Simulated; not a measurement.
Ideal-gas functions of CH5GaOSi (`O=[C]([SiH3])[GaH2]`) at 298.15 K and 1 bar, from a frequency run at PBE0-D4/def2-TZVP.

Molar mass 130.86 g/mol, point group Cs (symmetry number 1), electronic degeneracy 1, moments of inertia 62.764, 318.019, 367.212 u Å². Harmonic wavenumbers (cm⁻¹, unscaled): 64, 87, 154, 181, 273, 355, 434, 538, 602, 663, 719, 833, 911, 927, 932, 1671, 1974, 1987, 2216, 2228, 2241.

Use S(trans) = R[1.5 ln M + 2.5 ln T − 1.1517]; rotational temperatures θ = 24.2544 K / I; S(rot) = R[ln(√π/σ · √(T³/θAθBθC)) + 1.5]; for each mode x = 1.438777 ν̃/T, S = R[x/(eˣ − 1) − ln(1 − e⁻ˣ)] and H = RT x/(eˣ − 1); 1 cm⁻¹ = 0.0119627 kJ/mol; R = 8.31446 J/(mol·K).

Q: By hand: the entropy, in J/(mol·K).

A: Translation 169.6. Rotation: θ = 0.3864, 0.0763, 0.0661 K, giving 114.2. Vibration, mode by mode: 18.12, 15.59, 10.97, 9.70, 6.60, 4.79, 3.54, 2.38, 1.87, 1.48, 1.19, 0.76, 0.56, 0.52, 0.51, 0.02, 0.01, 0.01, 0.00, 0.00, 0.00, in all 78.6. Electronic 0.0. Sum 362.4 J/(mol·K).

Q: By hand: H − E and G − E in kJ/mol, counted from the electronic energy.

A: Zero-point energy ½ × 19990 × 0.0119627 = 119.6; thermal vibration 12.3; translation, rotation and pV give 4 RT = 9.9. H − E = 141.8 kJ/mol, and G − E = 141.8 − 298.15 × 362.4/1000 = 33.8 kJ/mol.

Vibration gives 22 % of the entropy, 33.7 J/(mol·K) of it from the modes under 150 cm⁻¹: soft modes count most, and the harmonic formula is weakest for them.

Wall times of runs on this molecule (9 atoms): PBE0-D4/def2-TZVP vibrational analysis, 94 s; PBE0-D4/def2-TZVP relaxation, 97 s. They ran on 4 threads of Arm Neoverse V2. The hosts were shared, so the times are rough. The program was a development build.
